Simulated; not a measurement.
Consider the formal exchange of groups at a B–O bond: `CCBO` + `C=C=[C](F)[SnH3]` → `CC[BH][SnH3]` + `C=C=C(O)F`.

Program: an electronic-structure code. Geometries: PBE0-D4/def2-TZVP. ΔE: electronic, gas phase. CCSD(T)/CBS adds triple-zeta CCSD(T) − MP2 to the extrapolated MP2 energy (def2 sets, frozen cores). def2 core potentials past Kr. For Sn outer-core shells are correlated without core-valence functions, which leaves a few kJ/mol of doubt a bond. Each species was taken in one conformer, which may not be the lowest.

`CCBO`:

Z-matrix (Å, degrees):
```
C
C 1 1.528
H 1 1.093 2 111.4
H 1 1.092 2 111.9 3 120.3
H 1 1.093 2 111.0 3 -119.3
B 2 1.569 1 114.3 3 64.5
H 2 1.098 1 110.4 3 -62.4
H 2 1.101 1 108.7 3 -177.6
O 6 1.355 2 123.5 1 -141.1
H 6 1.202 2 121.4 1 40.3
H 9 0.962 6 113.1 2 1.8
```

`C=C=[C](F)[SnH3]`:

```xyz
10

C    -0.398   -1.937    1.180
C    -0.002   -1.172    0.205
C     0.361   -0.327   -0.714
F     0.936   -0.755   -1.866
Sn    0.107    1.791   -0.536
H     0.270   -2.207    1.993
H    -1.407   -2.340    1.209
H     1.637    2.536   -0.635
H    -0.618    2.079    0.975
H    -0.886    2.332   -1.810
```

`CC[BH][SnH3]`:

Z-matrix (Å, degrees):
```
C
C 1 1.524
H 1 1.093 2 110.8
H 1 1.093 2 112.0 3 119.9
H 1 1.092 2 111.1 3 -119.2
B 2 1.546 1 118.5 3 70.1
H 2 1.095 1 111.8 3 -64.5
H 2 1.112 1 109.6 3 -178.0
Sn 6 2.254 2 122.3 1 -162.9
H 6 1.200 2 119.8 1 21.3
H 9 1.714 6 112.9 2 -2.7
H 9 1.712 6 112.6 2 -124.2
H 9 1.713 6 110.8 2 116.9
```

`C=C=C(O)F`:

Cartesian coordinates in Å:
```
C 1.236 0.666 -0.698
C 0.294 -0.062 -0.172
C -0.662 -0.768 0.363
O -1.756 -0.336 1.011
F -0.674 -2.092 0.331
H 2.117 0.960 -0.132
H 1.188 1.006 -1.731
H -1.742 0.626 1.029
```

| species | HF/CBS(def2) energy (Eh) |
| --- | --- |
| `CCBO` | -179.49463 |
| `C=C=[C](F)[SnH3]` | -429.29482 |
| `CC[BH][SnH3]` | -319.01038 |
| `C=C=C(O)F` | -289.70485 |

Q: Work out ΔE.

A: ΔE = (-319.01038) + (-289.70485) − (-179.49463) − (-429.29482) = 0.07422 Eh = +194.9 kJ/mol. CCSD(T)/CBS gives +197.1 kJ/mol.

Largest T1 diagnostic among the species: 0.014.

Wall-clock times of runs on species here (8 to 13 atoms): PBE0-D4/def2-TZVP relaxation (4 runs), 27 to 51 s each on 2 to 4 threads; PBE0-D4/def2-TZVP vibrational analysis (2 runs), 85 s to 4 min each on 2 threads. They ran on AMD EPYC 9R45 or Arm Neoverse V2 (where recorded). Some hosts were shared, and the program was a development build.
